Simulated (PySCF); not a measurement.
Species: C₅H₁₁ClOSi₂.
Z-matrix (Å and degrees, PBE0-D3(BJ)/def2-SVP geometry), rows numbered from 1:
```
C 
C   1  1.5276
C   2  1.5049  1  112.89
C   3  1.4933  2  119.15  1   -81.12
O   4  1.1922  3  124.98  2   177.35
Cl  4  1.7800  3  116.08  2    -3.09
C   3  1.3597  2  124.58  1    96.82
Si  7  1.8944  3  118.51  2     1.72
Si  7  1.9038  3  124.03  2  -178.98
H   1  1.0999  2  110.63  3   179.95
H   1  1.0996  2  110.99  3    60.28
H   1  1.1002  2  111.00  3   -59.99
H   2  1.1002  1  109.60  3  -122.00
H   2  1.1015  1  109.83  3   121.86
H   8  1.4966  7  109.70  3    67.75
H   8  1.4894  7  110.09  3  -172.38
H   8  1.4948  7  110.90  3   -51.95
H   9  1.4981  7  105.08  3  -178.06
H   9  1.4914  7  112.13  3    65.83
H   9  1.4910  7  112.45  3   -61.83
```

Level: PBE0/pcSseg-1 in PySCF, non-relativistic, on one gas-phase PBE0-D3(BJ)/def2-SVP geometry that isn't relaxed in the solvent. The solvent is an IEF-PCM continuum (Bondi radii, 1.10 Å for H, scaled by 1.2). Specific hydrogen bonds and non-electrostatic terms are outside this model.

```json
{"run": "gas", "E − E(gas) (kcal/mol)": "0.00", "HOMO (eV)": "-8.32", "HOMO–LUMO gap (eV)": "5.54", "dipole (D)": "2.72"}
{"run": "P", "E − E(gas) (kcal/mol)": "-1.19", "HOMO (eV)": "-8.22", "HOMO–LUMO gap (eV)": "5.51", "dipole (D)": "3.10"}
{"run": "Q", "E − E(gas) (kcal/mol)": "-1.93", "HOMO (eV)": "-8.18", "HOMO–LUMO gap (eV)": "5.49", "dipole (D)": "3.34"}
```

Question: The runs were made in benzene and chloroform. Which run belongs to which solvent?

Answer: P = benzene, Q = chloroform. The dielectric constants are 2.271 (benzene), 4.711 (chloroform), and the energy falls further as ε rises. In this model the ground state sees the solvent through ε alone.

Question: How constant is the ratio of the lowering to (ε − 1)/(2ε + 1)?

Answer: 
```json
{"solvent": "benzene", "(ε − 1)/(2ε + 1)": "0.229", "E − E(gas) (kcal/mol)": "-1.19", "ratio (kcal/mol)": "-5.2", "polarisation term (kcal/mol)": "-1.28"}
{"solvent": "chloroform", "(ε − 1)/(2ε + 1)": "0.356", "E − E(gas) (kcal/mol)": "-1.93", "ratio (kcal/mol)": "-5.4", "polarisation term (kcal/mol)": "-2.16"}
```

The ratio changes by +4.2 % in size from benzene to chloroform. The polarisation term is half the interaction of the solute with the induced surface charges.

On Arm Neoverse N1, one thread, no GPU, on a shared host, this took 85 s of wall time. This is the whole shielding run at PBE0/pcSseg-1 in chloroform, SCF included.
